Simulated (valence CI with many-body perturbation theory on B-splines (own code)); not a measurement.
Fl³²⁺: calculated level list

Computed by configuration interaction combined with many-body perturbation theory (CI+MBPT): four valence electrons over a frozen Dirac-Fock core [Xe] 4f14 5d10, radial functions for each j: 7 s, 7 p, 7 d, 7 f, 4 g, 2 h, with the one-electron correlation potential Σ1 (screened to all orders), the two-electron term Σ2, the three-electron term Σ3, Breit, model QED; selected single and double excitations, second order for the rest, scaled by the run's own slope (own B-spline code, finite nucleus).

The last digits are not significant, and no measured levels were compared; by estimate large intervals hold to a few tenths of a per cent, small ones and those within an open d or f shell to about a per cent. The start configuration was taken from a lighter ion of the sequence.

Levels 136 to 180 of 193, with energies above the lowest level, (5f5/2^4) J=4. "Leading %" is the weight of the configuration and term that name the level; weights of strongly mixed levels are sums over their largest components and can fall short. In the jj column 3d3/2^4 stands for four electrons in 3d with j = 3/2. Lifetimes count E1, E2, E3, M1 and M2 decay at the calculated energies, and are blank where another channel may lead or the interval is too uncertain; long ones can be off by a factor of two.

| No. | Configuration | Term | J | E (cm⁻¹) | Leading % | Lifetime | g | Leading jj |
| --- | --- | --- | --- | --- | --- | --- | --- | --- |
| 136 | 5f⁴ | ³H | 4 | 301130 | 56 | 6.01 μs | 0.968 | 5f5/2 5f7/2^3 (57 %) |
| 137 | 5f³6s | ³P° | 0 | 301840 | 69 | 1.03 μs |  | 5f5/2 5f7/2^2 6s (100 %) |
| 138 | 5f⁴ | ³D | 1 | 302310 | 52 | 5.61 μs | 0.974 | 5f5/2 5f7/2^3 (90 %) |
| 139 | 5f³6s | ³D° | 3 | 303590 | 43 | 1.15 μs | 1.148 | 5f5/2 5f7/2^2 6s (90 %) |
| 140 | 5f⁴ | ³G | 5 | 304010 | 47 | 7.93 μs | 1.088 | 5f5/2 5f7/2^3 (86 %) |
| 141 | 5f³6s | ³I° | 6 | 304390 | 38 | 3.20 μs | 1.146 | 5f5/2 5f7/2^2 6s (95 %) |
| 142 | 5f⁴ | ¹F | 3 | 304980 | 54 | 19.9 μs | 1.058 | 5f5/2 5f7/2^3 (94 %) |
| 143 | 5f⁴ | ³P | 0 | 307170 | 57 | 29.9 μs |  | 5f5/2 5f7/2^3 (39 %) |
| 144 | 5f⁴ | ³F | 2 | 307250 | 49 | 2.85 μs | 0.967 | 5f5/2 5f7/2^3 (56 %) |
| 145 | 5f³6s | ³G° | 4 | 308600 | 34 | 1.23 μs | 1.039 | 5f5/2 5f7/2^2 6s (94 %) |
| 146 | 5f³6s | ¹D° | 2 | 308880 | 44 | 747 ns | 1.053 | 5f5/2 5f7/2^2 6s (96 %) |
| 147 | 5f³6s | ¹P° | 1 | 310170 | 26 | 870 ns | 1.182 | 5f5/2 5f7/2^2 6s (98 %) |
| 148 | 5f³6s | ³I° | 7 | 310750 | 83 | 2.14 μs | 1.116 | 5f5/2 5f7/2^2 6s (99 %) |
| 149 | 5f⁴ | ³K | 8 | 312510 | 48 | 38.7 μs | 1.101 | 5f7/2^4 (95 %) |
| 150 | 5f³6s | ³L° | 9 | 313400 | 100 | 2.50 μs | 1.108 | 5f5/2 5f7/2^2 6s (100 %) |
| 151 | 5f³6s | ⁵D° | 2 | 313660 | 35 | 1.36 μs | 1.182 | 5f5/2 5f7/2^2 6s (97 %) |
| 152 | 5f³6s | ³G° | 5 | 316810 | 35 | 1.29 μs | 1.018 | 5f5/2 5f7/2^2 6s (98 %) |
| 153 | 5f³6s | ¹I° | 6 | 319330 | 64 | 1.65 μs | 1.008 | 5f5/2 5f7/2^2 6s (96 %) |
| 154 | 5f³6s | ³F° | 3 | 322180 | 39 | 915 ns | 1.138 | 5f5/2 5f7/2^2 6s (96 %) |
| 155 | 5f³6s | ³D° | 1 | 322290 | 74 | 625 ns | 0.755 | 5f5/2 5f7/2^2 6s (95 %) |
| 156 | 5f³6s | ¹L° | 8 | 323210 | 60 | 1.48 μs | 1.008 | 5f5/2 5f7/2^2 6s (97 %) |
| 157 | 5f³6s | ³D° | 2 | 326170 | 42 | 542 ns | 0.877 | 5f5/2 5f7/2^2 6s (95 %) |
| 158 | 5f⁴ | ¹G | 4 | 326670 | 61 | 23.0 μs | 1.042 | 5f5/2 5f7/2^3 (57 %) |
| 159 | 5f⁴ | ³F | 3 | 327410 | 52 | 5.81 μs | 1.087 | 5f5/2 5f7/2^3 (78 %) |
| 160 | 5f³6s | ³F° | 4 | 327750 | 37 | 927 ns | 1.203 | 5f5/2 5f7/2^2 6s (75 %) |
| 161 | 5f⁴ | ¹H | 5 | 330820 | 41 | 8.14 μs | 1.045 | 5f5/2 5f7/2^3 (50 %) |
| 162 | 5f²6s² | ³P | 0 | 331610 | 54 | 2.48 μs |  | 5f5/2^2 6s^2 (66 %) |
| 163 | 5f⁴ | ¹I | 6 | 333470 | 58 | 5.47 μs | 1.029 | 5f5/2 5f7/2^3 (84 %) |
| 164 | 5f⁴ | ¹D | 2 | 333940 | 32 | 14.8 μs | 1.093 | 5f7/2^4 (92 %) |
| 165 | 5f²6s² | ³H | 5 | 338080 | 43 | 6.53 μs | 1.058 | 5f7/2^4 (44 %) |
| 166 | 5f³6s | ³G° | 5 | 338100 | 74 | 686 ns | 1.163 | 5f5/2 5f7/2^2 6s (88 %) |
| 167 | 5f³6s | ³D° | 3 | 338260 | 36 | 414 ns | 1.081 | 5f5/2 5f7/2^2 6s (87 %) |
| 168 | 5f⁴ | ³P | 1 | 343210 | 78 | 3.25 μs | 1.363 | 5f5/2 5f7/2^3 (91 %) |
| 169 | 5f³6s | ³G° | 4 | 343430 | 47 | 757 ns | 1.079 | 5f5/2 5f7/2^2 6s (91 %) |
| 170 | 5f³6s | ¹G° | 4 | 350830 | 55 | 494 ns | 1.094 | 5f5/2 5f7/2^2 6s (88 %) |
| 171 | 5f³6s | ¹F° | 3 | 353650 | 37 | 548 ns | 0.960 | 5f5/2 5f7/2^2 6s (91 %) |
| 172 | 5f⁴ | ¹D | 2 | 354930 | 54 | 3.49 μs | 1.102 | 5f5/2 5f7/2^3 (38 %) |
| 173 | 5f²6s² | ¹G | 4 | 355250 | 33 | 1.15 μs | 1.073 | 5f5/2 5f7/2 6s^2 (76 %) |
| 174 | 5f³6s | ³K° | 8 | 356190 | 53 | 1.95 μs | 1.137 | 5f7/2^3 6s (87 %) |
| 175 | 5f²6s² | ³H | 5 | 358700 | 41 | 2.93 μs | 1.031 | 5f5/2 5f7/2^3 (50 %) |
| 176 | 5f²6s² | ³F | 3 | 361240 | 77 | 2.00 μs | 1.081 | 5f5/2 5f7/2 6s^2 (77 %) |
| 177 | 5f⁴ | ³H | 6 | 363330 | 44 | 8.83 μs | 1.109 | 5f7/2^4 (81 %) |
| 178 | 5f⁴ | ¹S | 0 | 364940 | 62 | 2.46 μs |  | 5f5/2^2 5f7/2^2 (47 %) |
| 179 | 5f⁴ | ³F | 4 | 367120 | 40 | 10.8 μs | 1.119 | 5f7/2^4 (86 %) |
| 180 | 5f³6s | ³G° | 5 | 370180 | 50 | 1.26 μs | 1.180 | 5f7/2^3 6s (90 %) |

Where two levels of one J and parity lie close, their mixing, g and order are uncertain.

Run time: the run behind this took 2.9 min of wall time on one thread of Intel Xeon at 2.3 GHz. The host was shared with other jobs, which can slow a run.
